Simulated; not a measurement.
Reactions of `C[O][GeH]([F])[Cl]`.

Isolated molecules relaxed with PBE0-D4/def2-TZVP; ΔE leaves out vibrations. CCSD(T)/CBS is the MP2 limit (def2-TZVPP, def2-QZVPP) plus CCSD(T) − MP2 in def2-TZVPP, frozen cores. This one scheme is used for every species, atoms too. No spin–orbit coupling; open shells (•) take unrestricted orbitals. Spin–orbit coupling would lower the free atoms: a little for C, Cl, F, O; clearly for Ge. For Ga, Ge outer-core shells are correlated without core-valence functions, so the limit isn't a true one: a few kJ/mol of doubt a bond, and 10 to 20 or more in all where bonds break to atoms. Scalar relativity is left out up to krypton. One conformer a species, not always the lowest.

| reaction | CCSD(T)/CBS(def2) (kJ/mol) |
| --- | --- |
| `C[O][GeH]([F])[Cl]` → C• + Cl• + F• + Ge• + 4 H• + O• | 3176 |
| `C[O][GeH]([F])[Cl]` + `O[SiH3]` → `[F][GeH]([Cl])[O][SiH3]` + CH₃OH | -18 |
| `C[O][GeH]([F])[Cl]` → `[OH][GeH]([F])[CH2]Cl` | 56 |
| `C[O][GeH]([F])[Cl]` + CH₃NH₂ → `C[NH][GeH]([F])[O]C` + HCl | 46 |
| `C[O][GeH]([F])[Cl]` + `C=CC(=O)OC` → `C[O][GeH]([F])[O]C` + `C=CC(=O)Cl` | 84 |
| `C[O][GeH]([F])[Cl]` + CH₃SH → `C[O][GeH]([F])[S]C` + HCl | 17 |
| `C[O][GeH]([F])[Cl]` + CH₃NH₂ → `C[NH][GeH]([Cl])[O]C` + H–F | ? |
| `C[O][GeH]([F])[Cl]` + H₂O → `C[O][GeH]([OH])[F]` + HCl | ? |
| `C[O][GeH]([F])[Cl]` + `COCOC=O` → `C[O][GeH]([Cl])[O]C` + `O=COCF` | ? |
| `C[O][GeH]([F])[Cl]` + `CN[SiH2][GaH2]` → `C[NH][GeH]([Cl])[O]C` + `F[SiH2][GaH2]` | -37 |

Q: Fill in the missing values. (An estimate is asked.)

A: the program gave: `C[O][GeH]([F])[Cl]` + CH₃NH₂ → `C[NH][GeH]([Cl])[O]C` + H–F: +37.4 kJ/mol; `C[O][GeH]([F])[Cl]` + H₂O → `C[O][GeH]([OH])[F]` + HCl: +27.1 kJ/mol; `C[O][GeH]([F])[Cl]` + `COCOC=O` → `C[O][GeH]([Cl])[O]C` + `O=COCF`: +34.6 kJ/mol.

Largest T1 diagnostic: 0.015, for `C=CC(=O)Cl`.

Wall-clock times of runs on species here (2 to 14 atoms): PBE0-D4/def2-TZVPP single point (22 runs), 0.15 to 6.5 s each on 2 to 4 threads, plus one NVIDIA H100 GPU for 5 of the runs; PBE0-D4/def2-TZVP vibrational analysis (14 runs), 0.8 s to 3.2 min each on 2 to 4 threads, plus one NVIDIA H100 GPU for one of the runs. They ran on various AMD EPYC, Arm Neoverse and Intel Xeon processors (where recorded). Some hosts and some GPUs were shared, and the program was a development build.
